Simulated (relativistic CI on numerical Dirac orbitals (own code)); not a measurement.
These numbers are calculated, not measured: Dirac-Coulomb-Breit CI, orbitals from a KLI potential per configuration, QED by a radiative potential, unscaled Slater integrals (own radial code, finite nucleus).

Configuration list (outside the closed core [Ne]): 3s²3p⁶3d⁵, 3s²3p⁵3d⁶, 3s²3p⁴3d⁷, 3s3p⁶3d⁶, 3p⁶3d⁷, 3s3p⁵3d⁷, 3s²3p⁶3d⁴4s, 3s²3p⁶3d⁴4p, 3s²3p⁴3d⁶4s, 3s²3p⁶3d⁴4d, 3s²3p⁵3d⁵4s, 3s²3p⁴3d⁶4p, 3s²3p⁶3d⁴4f, 3s²3p⁵3d⁵4p, 3s3p⁵3d⁶4s, 3s²3p⁶3d³4s², 3s3p⁵3d⁶4p, 3s²3p⁶3d³4s4p, 3s3p⁶3d⁵4s, 3s²3p⁵3d⁴4s². Levels of other configurations are missing.

At this charge energies of transitions that change n are usually good to better than 1 %, and those within a shell (Δn = 0) to a few per cent.

Outline of the computed level scheme of Fm LXXVIII. Lowest level of each configuration: 3s²3p⁶3d⁵ ²D5/2 at 0.000 eV; 3s²3p⁵3d⁶ ⁴G°11/2 at 751.718 eV.

Some strong electric-dipole decays among the lowest 45 levels: 3s²3p⁵3d⁶ ²D°5/2 → 3s²3p⁶3d⁵ ²D5/2 (7.0e+12 s⁻¹); 3s²3p⁵3d⁶ ²P°3/2 → 3s²3p⁶3d⁵ ²D5/2 (6.0e+12 s⁻¹); 3s²3p⁵3d⁶ ⁴D°7/2 → 3s²3p⁶3d⁵ ²D5/2 (2.0e+12 s⁻¹); 3s²3p⁵3d⁶ ⁴D°7/2 → 3s²3p⁶3d⁵ ²D5/2 (5.9e+11 s⁻¹); 3s²3p⁵3d⁶ ²P°3/2 → 3s²3p⁶3d⁵ ²D5/2 (9.1e+10 s⁻¹); 3s²3p⁵3d⁶ ²P°1/2 → 3s²3p⁶3d⁵ ⁴D3/2 (4.2e+10 s⁻¹); 3s²3p⁵3d⁶ ²D°5/2 → 3s²3p⁶3d⁵ ⁴G7/2 (3.7e+10 s⁻¹); 3s²3p⁵3d⁶ ⁴G°11/2 → 3s²3p⁶3d⁵ ²H11/2 (3.4e+10 s⁻¹).

LS names give the leading component of a level, which can be under half, so a name can repeat, a term be missing and a line seem to break the LS rules.

Cost: the calculation behind this took 17 s (wall time) on one thread (processor not recorded).
